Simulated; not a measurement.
Values are calculated unless marked as measured or tabulated.
Species: Db9+. Configuration: [Rn] 5f10.

Code: a radial shooting solver on a logarithmic mesh with Libxc functionals. Model: scalar-relativistic Kohn-Sham, r2SCAN, spin-unpolarised, spherical densities, finite nucleus; meta-GGA in the generalised Kohn-Sham scheme; Fermi nuclear charge, rms radius 5.96 fm (estimated from 0.836 A^(1/3) + 0.57 fm).

Energy parts (eV):
| part | energy |
|---|---|
| total | -1072969.98 |
| kinetic | 1350825.38 |
| electron-nucleus | -2783243.60 |
| Hartree | 375695.23 |
| exchange-correlation | -16246.98 |

Orbitals (lengths in bohr, moments of r in powers of bohr):
| orbital | occ. | eigenvalue (eV) | <r^4> |
|---|---|---|---|
| 1s | 2 | -161946.6 | 9.321e-08 |
| 2s | 2 | -32126.66 | 0.00001185 |
| 2p | 6 | -25208.79 | 0.00001277 |
| 3s | 2 | -8576.636 | 0.0004173 |
| 3p | 6 | -6705.970 | 0.0005656 |
| 3d | 10 | -5405.861 | 0.0004488 |
| 4s | 2 | -2472.269 | 0.007917 |
| 4p | 6 | -1863.418 | 0.01198 |
| 4d | 10 | -1365.427 | 0.01464 |
| 4f | 14 | -879.5474 | 0.01409 |
| 5s | 2 | -707.6055 | 0.1223 |
| 5p | 6 | -509.2326 | 0.2093 |
| 5d | 10 | -331.8123 | 0.3661 |
| 6s | 2 | -219.3260 | 2.072 |
| 5f | 10 | -165.4382 | 0.9686 |
| 6p | 6 | -163.0638 | 4.069 |
| 6d | 0 | -111.2748 | 9.369 |
| 7s | 0 | -96.2226 | 26.44 |

The highest occupied level is 6p at -163.06 eV. The electron density at the nucleus is 2.136e+07 e/bohr^3 (large components only).

Run time: the calculation behind this needed 0.11 s on one thread (processor not recorded).
